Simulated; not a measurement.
Spin states of [C3H9O2Si]+, started from a rough xTB geometry. Each multiplicity (1, 3) was relaxed separately from this start (or a copy with other small noise):

```xyz
15

C     -2.3685    -1.0985     0.0678
O     -0.9720    -0.8040    -0.0429
Si     0.0780     0.3742     0.0293
C     -0.2090     2.2159     0.2512
O      1.5682     0.0043    -0.1149
C      2.5306    -1.0765    -0.2922
H     -2.9620    -0.3669    -0.5070
H     -2.4832    -2.0706    -0.3829
H     -2.6862    -1.1341     1.0529
H      0.3523     2.8064    -0.5104
H     -1.2474     2.4962     0.2275
H      0.1963     2.5619     1.2203
H      3.4758    -0.6239    -0.1931
H      2.3606    -1.4688    -1.2682
H      2.3664    -1.8155     0.4626
```

Charge 1. Energies are electronic, without zero-point terms. Only these multiplicities were tried. The multiplicity alone is fixed; the spatial state is the one that the search reached.

Q: Which multiplicity is lowest with PBE0/def2-TZVP (unrestricted), and by how much?

A: Singlet < triplet. The singlet lies lowest; the triplet follows 82.2 kcal/mol above it.

```json
[
 {"state": "singlet", "ΔE (kcal/mol)": "0.0", "<S²>": "0.00", "point group": "C1", "bonding": "same bonds", "Hessian": "minimum"},
 {"state": "triplet", "ΔE (kcal/mol)": "82.2", "<S²>": "2.01", "point group": "Cs", "bonding": "same bonds", "Hessian": "minimum"}
]
```

- singlet: Bonds (Å): C1–O2 1.437, C1–H7 1.090, C1–H8 1.088, C1–H9 1.088, O2–Si3 1.566, Si3–C4 1.816, Si3–O5 1.562, C4–H10 1.091 (the first ones only); angles (°): O2–C1–H7 111.0, O2–C1–H8 107.6, O2–C1–H9 107.5, H7–C1–H8 110.3, H7–C1–H9 110.3, H8–C1–H9 110.0, C1–O2–Si3 137.9, O2–Si3–C4 124.5 (the first ones only).
- triplet: Bonds (Å): C1–O2 1.399, C1–H7 1.099, C1–H8 1.099, C1–H9 1.090, O2–Si3 1.695, Si3–C4 1.836, Si3–O5 1.695, C4–H10 1.094 (the first ones only); angles (°): O2–C1–H7 106.4, O2–C1–H8 108.9, O2–C1–H9 113.0, H7–C1–H8 105.7, H7–C1–H9 110.7, H8–C1–H9 111.8, C1–O2–Si3 130.2, O2–Si3–C4 109.7 (the first ones only).
